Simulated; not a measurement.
Input:
A basis named .json is the Basis Set Exchange file of that set.

Input:
```yaml
crystal:
  periodic: [false, false, false]
  atoms:
    - {symbol: C, position_ang: [2.81044064, -0.04028169, -0.58846443]}
    - {symbol: C, position_ang: [1.38271551, -0.21401153, -0.19913086]}
    - {symbol: C, position_ang: [0.61583252, 0.77702727, 0.38009581]}
    - {symbol: C, position_ang: [-0.71027985, 0.68571787, 0.77044993]}
    - {symbol: C, position_ang: [-1.58030579, -0.51812245, 0.60813710]}
    - {symbol: C, position_ang: [-2.41089395, -0.47552178, -0.68545795]}
    - {symbol: H, position_ang: [3.45878877, -0.75273607, -0.06588263]}
    - {symbol: H, position_ang: [2.96013795, -0.22028863, -1.65896877]}
    - {symbol: H, position_ang: [3.16733743, 0.96604494, -0.36346811]}
    - {symbol: H, position_ang: [0.93900328, -1.18510626, -0.38983785]}
    - {symbol: H, position_ang: [1.10432379, 1.73480016, 0.54447088]}
    - {symbol: H, position_ang: [-1.17707403, 1.57447206, 1.18025777]}
    - {symbol: H, position_ang: [-2.26118989, -0.58977626, 1.46151954]}
    - {symbol: H, position_ang: [-0.97790509, -1.42931804, 0.61664843]}
    - {symbol: H, position_ang: [-3.04837966, 0.41028917, -0.71095505]}
    - {symbol: H, position_ang: [-1.75871954, -0.44094769, -1.55944916]}
    - {symbol: H, position_ang: [-3.05137756, -1.35627961, -0.76811278]}
basis:
  gaussian:
    orbitals: cc-pVQZ
    fitting: {mean_field: def2-universal-jkfit, correlation: cc-pVQZ-RIFIT.json}
magnetization: {spin_polarized: true, initial_magnetization: 1}
correlation: {method: mp2, electrons: outside_noble_gas}
```

Predict the final energy.

-234.71658 Eh (RI-MP2/cc-pVQZ). The basis has 660 functions.

It need not be the lowest isomer of its formula.

The determinant is spin-contaminated: <S^2> is 0.95 against 0.75 for a pure state.
